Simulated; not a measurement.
Fm I, configuration [Rn] 5f(up 7, down 5) 7s2 (the NIST ground configuration). Calculated with a radial shooting solver on a logarithmic mesh with Libxc functionals: scalar-relativistic Kohn-Sham, r2SCAN, spin-polarised, spherical densities, finite nucleus; meta-GGA in the generalised Kohn-Sham scheme; Fermi nuclear charge, rms radius 5.89 fm (estimated from 0.836 A^(1/3) + 0.57 fm).

Radial electron density D(r) = 4 pi r^2 rho(r):

```
   r/bohr * D(r) (the largest magnitude, 198, reaches the edge; | marks zero)
0.0005003 |   *
 0.000689 |     *
0.0009565 |        *
 0.001317 |            *
 0.001814 |                  *
 0.002518 |                        *
 0.003468 |                               *
 0.004776 |                                     *
  0.00663 |                                        *
  0.00913 |                                       *
  0.01257 |                                    *
  0.01731 |                                    *
  0.02404 |                                            *
   0.0331 |                                                      *
  0.04558 |                                                    *
  0.06328 |                                            *
  0.08714 |                                                  *
     0.12 |                                                    *
   0.1666 |                                    *
   0.2294 |                                       *
   0.3159 |                                 *
   0.4386 |               *
    0.604 |             *
   0.8318 |         *
    1.155 |     *
     1.59 |  *
     2.19 |*
     3.04 *
    4.186 *
    5.765 *
    8.003 *
    11.02 *
```

D(r) has 5 maxima, at r = 0.00718, 0.0373, 0.106, 0.257, 0.567 bohr, and minima at 0.0151, 0.0659, 0.183, 0.527 bohr, inside which lie 1.82, 10.69, 30.15, 63.67 electrons.

Run time: the calculation behind this needed 0.62 s on one thread (processor not recorded).
